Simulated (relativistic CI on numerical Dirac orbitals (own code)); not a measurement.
Method of calculation: Dirac-Coulomb-Breit CI, orbitals from a KLI potential per configuration, QED by a radiative potential, unscaled Slater integrals (own radial code, finite nucleus).

CI space (outside the closed core [Ne]): 3s²3p⁶3d⁸, 3s²3p⁵3d⁹, 3s²3p⁴3d¹⁰, 3s3p⁶3d⁹, 3p⁶3d¹⁰, 3s3p⁵3d¹⁰, 3s²3p⁶3d⁷4s, 3s²3p⁶3d⁷4p, 3s²3p⁶3d⁷4d, 3s²3p⁴3d⁹4s, 3s²3p⁵3d⁸4s, 3s²3p⁶3d⁷4f, 3s²3p⁴3d⁹4p, 3s²3p⁶3d⁶4s², 3s²3p⁵3d⁸4p, 3s²3p⁴3d⁹4d, 3s²3p⁶3d⁶4s4p, 3s3p⁵3d⁹4s, 3s²3p⁵3d⁸4d, 3s²3p⁶3d⁶4s4d, 3s²3p⁶3d⁷5s, 3s²3p⁶3d⁶4p², 3s²3p⁵3d⁷4s², 3s²3p⁵3d⁸4f, 3s3p⁵3d⁹4p, 3s²3p⁶3d⁷5p, 3s3p⁶3d⁸4s, 3s²3p⁶3d⁶4p4d, 3s²3p⁶3d⁷5d, 3s²3p⁵3d⁷4s4p, 3s3p⁵3d⁹4d, 3s²3p⁶3d⁷5f, 3s²3p⁶3d⁷5g, 3s3p⁶3d⁸4p, 3p⁶3d⁹4s, 3s²3p⁴3d⁸4s². Levels of other configurations are missing.

At this charge energies of transitions that change n are usually good to better than 1 %, and those within a shell (Δn = 0) to a few per cent.

Outline of the computed level scheme of Hs LXXXIII. Lowest level of each configuration: 3s²3p⁶3d⁸ ³F4 at 0.00 eV; 3s²3p⁵3d⁹ ³F°4 at 1012.40 eV; 3s²3p⁴3d¹⁰ ³P2 at 2077.16 eV; 3s3p⁶3d⁹ ³D3 at 3714.91 eV; 3s²3p⁶3d⁷4s ⁵F5 at 3859.31 eV; 3s²3p⁶3d⁷4p ³F°4 at 4046.62 eV.

Some strong electric-dipole decays among the lowest 45 levels: 3s²3p⁵3d⁹ ³D°1 → 3s²3p⁶3d⁸ ³F2 (1.3e+14 s⁻¹); 3s3p⁶3d⁹ ³D3 → 3s²3p⁵3d⁹ ³F°4 (1.1e+14 s⁻¹); 3s²3p⁵3d⁹ ³F°3 → 3s²3p⁶3d⁸ ¹G4 (1.0e+14 s⁻¹); 3s3p⁶3d⁹ ³D2 → 3s²3p⁵3d⁹ ³F°3 (8.3e+13 s⁻¹); 3s²3p⁵3d⁹ ³F°2 → 3s²3p⁶3d⁸ ³F2 (7.3e+13 s⁻¹); 3s3p⁶3d⁹ ¹D2 → 3s²3p⁵3d⁹ ¹D°2 (6.4e+13 s⁻¹); 3s²3p⁵3d⁹ ³P°2 → 3s²3p⁶3d⁸ ³P2 (5.8e+13 s⁻¹); 3s3p⁶3d⁹ ¹D2 → 3s²3p⁵3d⁹ ³D°3 (5.6e+13 s⁻¹).

LS names give the leading component of a level, which can be under half, so a name can repeat, a term be missing and a line seem to break the LS rules.

Cost: the run behind this took 11 s (wall time) on one thread (processor not recorded).
